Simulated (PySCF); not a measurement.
What settings do to a single point of [La(NH3)6]3+

The sound run of [La(NH3)6]3+ (singlet) uses PySCF 2.14.0, RKS r2SCAN, La def2-SVP with ECP46, N def2-SVP, H def2-SVP; non-relativistic Hamiltonian with scalar-relativistic core potentials where named; density fitting; no spin-orbit coupling, grid (50, 194), threshold 1e-8 Eh and 55 cycles, at the relaxed geometry:

```xyz
25

La    0.0000    0.0000    0.0000
N     0.0046    0.0070    2.7112
H     0.8093    0.4728    3.1553
H    -0.7985    0.4716    3.1593
H     0.0065   -0.9200    3.1609
N    -0.0046   -0.0070   -2.7112
H     0.7985   -0.4716   -3.1593
H    -0.8093   -0.4728   -3.1553
H    -0.0065    0.9200   -3.1609
N     2.7108   -0.0012    0.0020
H     3.1573   -0.4644    0.8069
H     3.1606   -0.4639   -0.8011
H     3.1559    0.9282    0.0023
N     0.0012    2.7108    0.0059
H     0.4530    3.1551    0.8185
H     0.4754    3.1628   -0.7894
H    -0.9281    3.1559   -0.0046
N    -2.7108    0.0012   -0.0020
H    -3.1606    0.4639    0.8011
H    -3.1573    0.4644   -0.8069
H    -3.1559   -0.9282   -0.0023
N    -0.0012   -2.7108   -0.0059
H    -0.4754   -3.1628    0.7894
H    -0.4530   -3.1551   -0.8185
H     0.9281   -3.1559    0.0046
```

There La1 has a Mulliken charge of 1.49 e and the dipole about the centre of mass is 0.00 D. Each run below changes one thing and starts from free metal ions and neutral atoms unless it says otherwise; with 55 cycles, smearing, a level shift and second-order steps follow where DIIS fails, and their cycles count. Energy shifts count from the sound run. On f atoms grids over 110 angular points are at least (60, 302).

| change | outcome | cycles | energy shift (eV) | largest force component (eV/Å) | charge on La1 (e) | dipole about the centre of mass (D) |
| --- | --- | --- | --- | --- | --- | --- |
| threshold 1e-05 | converged | 6 | 0.0000 | 0.00 | 1.49 | 0.00 |
| all coordinates × 1.12 | converged | 10 | 5.77 | 3.29 | 1.52 | 0.00 |
| start from the bare core Hamiltonian, limit 59 cycles | converged | 11 | 0.0000 | 0.00 | 1.49 | 0.00 |

(1) How does the run with this change end: cycle limit 3?

Forces carry noise of the integration grid, about 0.01 to 0.03 eV/Å.

No frequency check is given that shows the relaxed geometry to be a minimum.

Answers

(1) outcome not converged, cycles 3.

Time and hardware: 6 timed runs behind this (inputs of 25 atoms; 1 unconverged or failed) lasted 8.8 s to 2.7 min of wall time each (median 32 s), on 4 threads of Arm Neoverse N1. The hosts were shared with other jobs, which can slow a run.
